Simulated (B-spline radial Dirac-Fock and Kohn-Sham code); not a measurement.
**Conversion-electron coefficients: At, 1000 keV**

Z = 85 (astatine), transition energy 1000 keV. Method: a Dirac-Hartree-Slater potential of the neutral atom with a Latter tail (no hole, which puts coefficients of high multipoles low close above an edge), finite nucleus with surface currents. Computed with a radial B-spline solver. Subshells that would emit electrons below 1 keV are left out.

```csv
subshell,electron energy (keV),E1,E3,M1,M3,M5
K,904.27,0.00236,0.0132,0.0185,0.0789,0.236
L1,982.51,0.000324,0.00228,0.00288,0.0150,0.0563
L2,983.22,2.95e-05,0.00144,0.000282,0.00263,0.0157
L3,985.79,1.77e-05,0.000213,1.76e-05,0.000689,0.0115
M1,995.68,7.42e-05,0.000544,0.000673,0.00361,0.0141
M2,995.99,7.63e-06,0.000383,7.42e-05,0.000705,0.00429
M3,996.57,4.78e-06,5.90e-05,4.76e-06,0.000196,0.00337
M4,997.09,3.48e-08,6.32e-07,3.90e-08,2.87e-06,7.19e-05
M5,997.21,5.86e-08,3.53e-07,5.05e-08,3.22e-07,2.08e-05
N1,998.96,1.95e-05,0.000144,0.000178,0.000961,0.00379
N2,999.11,1.99e-06,0.000101,1.95e-05,0.000186,0.00114
N3,999.26,1.24e-06,1.54e-05,1.23e-06,5.17e-05,0.000894
N4,999.47,1.00e-08,1.83e-07,1.13e-08,8.35e-07,2.10e-05
N5,999.49,1.68e-08,1.01e-07,1.45e-08,9.26e-08,6.08e-06
N6,999.79,1.21e-11,1.05e-10,1.02e-11,1.34e-10,1.26e-08
N7,999.79,3.18e-11,1.27e-10,2.78e-11,8.97e-11,1.53e-09
total,,0.00284,0.0185,0.0227,0.103,0.349
```

Task: For a pure E1 transition, what fraction of decays emits a photon?

Result: 1/(1 + α) = 0.997 with the total α = 0.00284; the total includes the outer subshells that are not listed.
